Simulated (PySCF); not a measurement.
**Cf⁶⁰⁺: ionisation energy**

Cf⁶⁰⁺ [Kr] 4d2 (3F) → Cf⁶¹⁺ [Kr] 4d1 (2D), as a difference of total energies. Calculation: PySCF 2.14, in an uncontracted even-tempered set (18 s from 9.5 bohr⁻², ratio 2.5; 14 p from 12 bohr⁻², ratio 2.5; 8 d from 12 bohr⁻², ratio 2.5; 4 f from 50 bohr⁻², ratio 2.7; 3 g from 75 bohr⁻², ratio 2.7); scalar relativity by spin-free X2C-1e. Correlated levels: outer shells: [Ar] 3d10 frozen; virtual orbitals above 40 to 60 times the deepest correlated orbital energy dropped. The calculations carry no spin-orbit coupling.

| method | ionisation energy (eV) |
| --- | --- |
| UHF | 3871.1 |
| LDA | 3872.4 |
| PBE | 3872.9 |
| PBE0 | 3872.9 |
| r2SCAN | 3872.7 |
| MP2 (outer shells) | 3870.7 |
| SCS-MP2 (outer shells) | 3870.7 |

Spin-orbit coupling is strong in these open shells (close to jj coupling). The scalar numbers leave it out and a first-order estimate fails, so it can dominate the gap to the real levels.

Breit and QED terms and the two-electron picture change are absent.

For comparison: 3915 ± 10 eV (theoretical estimate listed by NIST; NIST Atomic Spectra Database, ionization energies).
